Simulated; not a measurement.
The numbers below are computed, except where a source is named.
All-electron atom: Pa2+ in [Rn] 5f2 6d1. Level of theory: scalar-relativistic Kohn-Sham, r2SCAN, spin-polarised, spherical densities, finite nucleus; open shells are filled with parallel spins first (spin-orbit coupling, left out, can overturn this in heavy ions); meta-GGA in the generalised Kohn-Sham scheme; Fermi nuclear charge, rms radius 5.6995 fm (a radial shooting solver on a logarithmic mesh with Libxc functionals).

Radial electron density D(r) = 4 pi r^2 rho(r):

```
   r/bohr * D(r) (the largest magnitude, 178, reaches the edge; | marks zero)
  0.00064 |   *
 0.000751 |   *
0.0008743 |    *
 0.001018 |      *
 0.001185 |       *
 0.001391 |         *
 0.001619 |           *
 0.001885 |             *
 0.002211 |                *
 0.002575 |                   *
 0.002997 |                      *
 0.003489 |                         *
 0.004095 |                             *
 0.004767 |                                *
 0.005549 |                                   *
 0.006512 |                                      *
 0.007581 |                                       *
 0.008826 |                                        *
  0.01027 |                                       *
  0.01206 |                                      *
  0.01404 |                                    *
  0.01634 |                                   *
  0.01918 |                                   *
  0.02232 |                                     *
  0.02599 |                                         *
  0.03026 |                                              *
  0.03551 |                                                   *
  0.04133 |                                                      *
  0.04812 |                                                     *
  0.05647 |                                                 *
  0.06574 |                                            *
  0.07653 |                                          *
  0.08909 |                                             *
   0.1046 |                                                  *
   0.1217 |                                                    *
   0.1417 |                                                *
   0.1663 |                                       *
   0.1936 |                                *
   0.2254 |                               *
   0.2623 |                                   *
   0.3079 |                                     *
   0.3584 |                                *
   0.4172 |                       *
   0.4896 |               *
     0.57 |            *
   0.6636 |           *
   0.7725 |         *
   0.9066 |       *
    1.055 |     *
    1.229 |   *
    1.442 |  *
    1.679 |  *
    1.954 | *
    2.275 |*
     2.67 |*
    3.108 *
    3.618 *
    4.246 *
    4.943 *
    5.754 *
    6.699 *
    7.861 *
```

D(r) has 4 maxima, at r = 0.00876, 0.0430, 0.120, 0.298 bohr, and minima at 0.0176, 0.0759, 0.213 bohr, inside which lie 1.84, 10.85, 30.16 electrons.

The run behind this took 0.25 s of wall time on one thread (processor not recorded).
